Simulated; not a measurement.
Si III, 12 electrons, occupied as [Ne] 3s2 (the NIST ground configuration). Method: non-relativistic Kohn-Sham, LDA (Slater exchange, Perdew-Wang correlation), spin-polarised, spherical densities, point nucleus; computed with a radial shooting solver on a logarithmic mesh with Libxc functionals.

Normalised radial functions P(r) = r R(r), r in bohr:

```
   r/bohr * 1s (the largest magnitude, 2.68, reaches the edge; | marks zero)
 0.009457 |                *
  0.01202 |                    *
  0.01541 |                         *
  0.01958 |                              *
   0.0249 |                                    *
   0.0319 |                                          *
  0.04056 |                                               *
  0.05156 |                                                   *
  0.06555 |                                                      *
  0.08399 |                                                      *
   0.1068 |                                                  *
   0.1357 |                                           *
   0.1739 |                                 *
   0.2211 |                      *
   0.2811 |            *
   0.3574 |     *
   0.4579 | *
   0.5822 |*
   0.7401 *
   0.9484 *
    1.206 *
    1.533 *
    1.948 *
    2.497 *
    3.174 *
    4.035 *
    5.171 *
    6.573 *
```

1s: eigenvalue -1795.7 eV, 0 radial nodes, <r> = 0.112 bohr, 90 % of the charge inside 0.200 bohr.

Timing: the run behind this took 0.08 s of wall time on one thread (processor not recorded).
